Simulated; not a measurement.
Trial structure: O(SiH3)2, start shape: bent 90; pre-relaxed with PBE0/def2-TZVP. The geometry shown is the pre-relaxed one.

```xyz
9

O     -0.0008     0.0000    -0.4788
Si     1.5729     0.0000    -0.0394
H      1.6999     0.0000     1.4426
H      2.2322    -1.2116    -0.5871
H      2.2322     1.2116    -0.5871
Si    -1.5728     0.0000    -0.0341
H     -2.4022     0.0000    -1.2631
H     -1.8807    -1.2094     0.7734
H     -1.8807     1.2094     0.7734
```
Charge 0, spin multiplicity 1.

Problem. Describe the outcome of relaxing it with frozen-core MP2/def2-TZVP, restricted.

Solution. After 9 energy evaluations the energy has fallen by 0.14 kcal/mol and the intended bonds are there, in a shape that is bent, 145°. The end point (Cs): first-order saddle, 51i cm⁻¹. The lowest imaginary mode moves mainly H4, H5, H3, H8, H9. The symmetry of the start probably held the run here.
Followed downhill from there, the structure relaxes by a further 0.15 kcal/mol and now the bonds are those of the previous point, in a shape that is bent, 146° (now against before: another conformation, H–Si–O–Si torsions 54/56/64/66/174/176° against 0/60/120/180°). The end point (Cs): minimum.

Final geometry:
Bond lengths (Å): O1–Si2 1.642, O1–Si6 1.642, Si2–H3 1.478, Si2–H4 1.478, Si2–H5 1.474, Si6–H7 1.474, Si6–H8 1.478, Si6–H9 1.478; angles (°): Si2–O1–Si6 145.6, O1–Si2–H3 110.2, O1–Si2–H4 110.2, O1–Si2–H5 108.2, H3–Si2–H4 109.0, H3–Si2–H5 109.7, H4–Si2–H5 109.7, O1–Si6–H7 108.2, O1–Si6–H8 110.1, O1–Si6–H9 110.2, H7–Si6–H8 109.6, H7–Si6–H9 109.7, H8–Si6–H9 109.0.

Bonds are judged by distance (1.2 times the sum of covalent radii, 1.32 for bridging hydrogen, 1.5 where pieces are held stiffly; atoms across a flat four-ring of two O, N, S or halogen bridges, and doubly bridged s-block atoms, are not joined).
